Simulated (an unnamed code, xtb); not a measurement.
**Ranking isomers of CHBeFO**

3 gas-phase structures of CHBeFO, found in a search over its isomers (lower ones may exist). Each was relaxed with GFN2-xTB:

A. a singlet given by its coordinates
B. a singlet given by its coordinates
C. `[BeH][O][C]F`, a singlet

A (Å):

```xyz
5

C     1.3311   -0.5083   -0.6856
Be    1.4316    1.1085   -0.9822
F     1.7528    2.4486   -1.1530
O     0.2563   -0.0365   -1.1159
H     1.3076   -1.5883   -0.4724
```

Close contacts (Å): C1–Be2 1.65, C1–O4 1.25, Be2–F3 1.39, Be2–O4 1.65, C1–H5 1.10.

B (Å):

```yaml
atoms:
  - { symbol: C, position_ang: [1.0678, 0.4839, 1.6228] }
  - { symbol: Be, position_ang: [1.4216, -0.0653, 3.4981] }
  - { symbol: F, position_ang: [1.8020, 0.5948, 4.6703] }
  - { symbol: O, position_ang: [1.3897, 1.3583, 2.2615] }
  - { symbol: H, position_ang: [1.1294, -1.2655, 3.1277] }
```

Close contacts (Å): C1–Be2 1.99, C1–O4 1.13, Be2–F3 1.40, Be2–O4 1.89, Be2–H5 1.29.

Make a reasoned guess at their ranking by r2SCAN-D4/def2-SVP single-point energy.

Calculated order at r2SCAN-D4/def2-SVP: A (0.0), B (27.6), C (57.5) kcal/mol.

Energies above the lowest of each column, in kcal/mol:

```json
{"structure": "A", "GFN2-xTB": "0.0", "HF/STO-3G": "0.0", "r2SCAN-D4/def2-SVP": "0.0"}
{"structure": "B", "GFN2-xTB": "2.1", "HF/STO-3G": "24.1", "r2SCAN-D4/def2-SVP": "27.6"}
{"structure": "C", "GFN2-xTB": "16.6", "HF/STO-3G": "33.7", "r2SCAN-D4/def2-SVP": "57.5"}
```

Every level run on A puts it lowest or level with the lowest. Some further structures that were screened fall inside this span and aren't listed. Flexible structures stand in one conformer each, not always the lowest. Frequencies (BLYP-D3(BJ)/def2-SVP) were run for A alone.

Programs: unnamed code, xtb 6.7.1.

Wall times with 5 atoms in the input: unnamed code (10 runs), 0.12 to 46 s each. They ran on one thread of Arm Neoverse V2. The times give a sense of scale. The hosts were shared, so the times are rough. The unnamed code was a development build.
